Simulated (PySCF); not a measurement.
A side-by-side comparison of computed properties.

First species: C10H16.
Cartesian coordinates in Å at the GFN2-xTB level; atoms count from 1:
```xyz
26
C10H16 angstrom
C      2.996   -0.366    0.037
C      1.959    0.180    1.030
C      1.066    0.604   -0.153
C     -0.390    0.219   -0.078
C     -1.236    0.928    0.990
C     -2.608    0.283    0.693
C     -2.194   -0.630   -0.462
C     -0.887   -1.234    0.072
C     -1.320    0.309   -1.305
C      1.984   -0.189   -1.104
H      3.869    0.276   -0.064
H      3.330   -1.385    0.218
H      2.297    0.981    1.684
H      1.503   -0.600    1.635
H      1.131    1.679   -0.343
H     -1.241    2.009    0.851
H     -0.880    0.713    1.997
H     -2.999   -0.279    1.541
H     -3.356    1.015    0.390
H     -2.969   -1.247   -0.910
H     -0.424   -1.929   -0.624
H     -0.907   -1.661    1.072
H     -1.728    1.286   -1.557
H     -0.905   -0.164   -2.190
H      1.547   -1.131   -1.428
H      2.339    0.353   -1.978
```

Second species: C6H10OSi2.
SMILES with atom numbers: `[CH:1]#[C:2][C@@H:3]1[C:4](=[O:5])[SiH2:6][C@@H:7]1[SiH2:8][CH3:9]` (hydrogens: H10 on C1; H11 on C3; H12, H13 on Si6; H14 on C7; H15, H16 on Si8; H17, H18, H19 on C9)

Levels: PBE0/pcSseg-1 for HOMO energy, LUMO energy and HOMO–LUMO gap. Geometries: GFN2-xTB. Each species is one conformer at its optimised geometry, gas phase, non-relativistic unless stated. Electronic properties by PySCF.

Dipoles, sizes and rotational constants follow the conformer. The torsions of the flexible species, by atom-mapped SMILES:
- `[CH:1]#[C:2][C@@H:3]1[C:4](=[O:5])[SiH2:6][C@@H:7]1[SiH2:8][CH3:9]`: Si6–C7–Si8–C9 -47°

The conformers of `C1CC([C@]23CC[C@H](C2)C3)C1` aren't listed.

Values for the first species:

| Item | Value |
| --- | --- |
| HOMO energy | -7.91 eV |
| LUMO energy | 1.43 eV |
| HOMO–LUMO gap | 9.34 eV |

Estimate the same properties for the second species, and the change in each.

| property | first | second | second less first |
| --- | --- | --- | --- |
| HOMO energy | -7.91 eV | -6.82 eV | +1.09 eV |
| LUMO energy | 1.43 eV | -1.56 eV | -2.99 eV |
| HOMO–LUMO gap | 9.34 eV | 5.26 eV | -4.08 eV |

Of two timed runs behind this (PBE0/pcSseg-1 NMR shielding; inputs of 19 to 26 atoms), the shorter took 43 s of wall time and the longer 64 s, on one thread of Arm Neoverse V1 (where recorded). Some hosts were shared, so the times are rough.
